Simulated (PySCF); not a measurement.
Job file and geometry (Å, from PBE0-D3(BJ)/def2-SVP) of an NMR shielding run on `[CH3][In]([CH3])([CH3])<-[PH3]`, C3H12InP, GIAO KT2/pcSseg-1 In:def2-TZVP NMR shielding, core potentials past Kr, else non-relativistic, gas phase (PySCF 2.14.0, density-fitted response routines); density fitting, a coarse starting grid and PySCF grid level 2 are the driver's defaults:

```
$ OMP_NUM_THREADS=1 python probes_run.py task.json out

{"job": {"kind": "nmr", "xc": "KT2", "basis": {"default": "pcSseg-1", "In": "def2-TZVP"}, "pop": false}, "charge": 0, "multiplicity": 1}
In     0.002488     0.020227    -0.652524
P     -0.002584    -0.053156     2.235321
H      0.629196     0.969767     2.993189
H      0.569447    -1.152778     2.930696
H     -1.238893    -0.037990     2.935996
C      2.178242     0.021745    -0.840735
H      2.459190    -0.016951    -1.905336
H      2.626740    -0.853039    -0.345692
H      2.617604     0.935297    -0.411941
C     -1.089545     1.904432    -0.800059
H     -1.194849     2.187921    -1.859531
H     -0.556435     2.720584    -0.288972
H     -2.101171     1.820443    -0.374751
C     -1.083971    -1.863852    -0.851783
H     -2.054332    -1.825954    -0.333415
H     -0.503710    -2.710416    -0.454384
H     -1.285956    -2.066878    -1.915819
```

Question: Write the output of this run.

Answer: 
```
coarse grid: 59704 points
cycle   1  E = -657.3269919305  dE = -3.119e+01  |g| = 2.581e+00  |ddm| = 4.425e+01
cycle   2  E = -613.5654114453  dE =  4.376e+01  |g| = 8.116e+00  |ddm| = 2.474e+01
cycle   3  E = -658.5788399474  dE = -4.501e+01  |g| = 1.275e+00  |ddm| = 2.358e+01
cycle   4  E = -658.7435993543  dE = -1.648e-01  |g| = 1.032e+00  |ddm| = 2.904e+00
cycle   5  E = -659.0092479661  dE = -2.656e-01  |g| = 1.958e-01  |ddm| = 1.144e+00
cycle   6  E = -659.0147823214  dE = -5.534e-03  |g| = 1.074e-01  |ddm| = 4.255e-01
cycle   7  E = -659.0179498521  dE = -3.168e-03  |g| = 2.875e-02  |ddm| = 1.608e-01
cycle   8  E = -659.0182114038  dE = -2.616e-04  |g| = 7.224e-03  |ddm| = 6.699e-02
cycle   9  E = -659.0182236797  dE = -1.228e-05  |g| = 2.651e-03  |ddm| = 1.422e-02
cycle  10  E = -659.0182249014  dE = -1.222e-06  |g| = 1.574e-03  |ddm| = 4.482e-03
final grid: 124064 points
cycle  11  E = -659.0182572374  dE =  2.083e-06  |g| = 3.136e-03  |ddm| = 5.600e-03
cycle  12  E = -659.0182483651  dE =  8.872e-06  |g| = 6.368e-03  |ddm| = 1.068e-02
cycle  13  E = -659.0182600656  dE = -1.170e-05  |g| = 1.922e-04  |ddm| = 7.148e-03
cycle  14  E = -659.0182600751  dE = -9.555e-09  |g| = 2.325e-05  |ddm| = 2.811e-04
cycle  15  E = -659.0182600752  dE = -1.224e-10  |g| = 5.853e-06  |ddm| = 3.981e-05
converged SCF energy = -659.0182600752

GIAO shielding tensors (ppm)
atom      isotropic    diamagn.    paramagn.     s11        s22        s33       span
  0 In         nan         nan         nan        nan        nan        nan        nan
  1 P      559.806     971.884    -412.079    546.686    566.178    566.553     19.867
  2 H       28.456      30.149      -1.692     24.206     24.848     36.315     12.108
  3 H       28.459      30.173      -1.714     24.224     24.890     36.263     12.039
  4 H       28.463      30.215      -1.752     24.222     24.945     36.221     11.998
  5 C      191.232     252.493     -61.261    187.053    191.980    194.662      7.610
  6 H       31.452      29.246       2.206     26.227     28.040     40.090     13.863
  7 H       31.323      30.991       0.333     25.910     28.976     39.084     13.173
  8 H       31.291      30.839       0.453     25.890     28.843     39.141     13.251
  9 C      191.282     252.497     -61.216    187.066    191.990    194.789      7.723
 10 H       31.454      29.248       2.206     26.222     28.045     40.095     13.873
 11 H       31.313      30.939       0.375     25.915     28.913     39.112     13.197
 12 H       31.301      30.885       0.416     25.890     28.872     39.140     13.250
 13 C      191.114     252.428     -61.313    186.901    192.077    194.366      7.465
 14 H       31.339      31.012       0.326     25.966     28.988     39.062     13.096
 15 H       31.307      30.877       0.430     25.944     28.856     39.121     13.178
 16 H       31.449      29.262       2.187     26.215     28.021     40.111     13.896
```

Question: Turn these shieldings into chemical shifts. Scale: 31P (325.43 ppm) against H3PO4; TMS for 1H (31.18 ppm) and 13C (183.22 ppm) (reference shieldings calculated alike).

Answer: Averaging equivalent atoms: P 1: -234.4; H 2/3/4: 2.72; H 6/7/8/10/11/12/14/15/16: -0.18; C 5/9/13: -8.0 ppm. No reference was computed at this level for In. Experimental scales use liquid or dissolved standards, which lie at an offset from isolated H3PO4.

In is described by an effective core potential, so it has no shielding of its own here; spin–orbit effects on the atoms bonded to it, which can be large, are absent, and the values of these neighbours are rough.

Size and cost of the density-fitted run: 185 basis functions, 38 s wall time on 1 thread of an Arm Neoverse V1, shared host; peak memory 1.1 GiB.
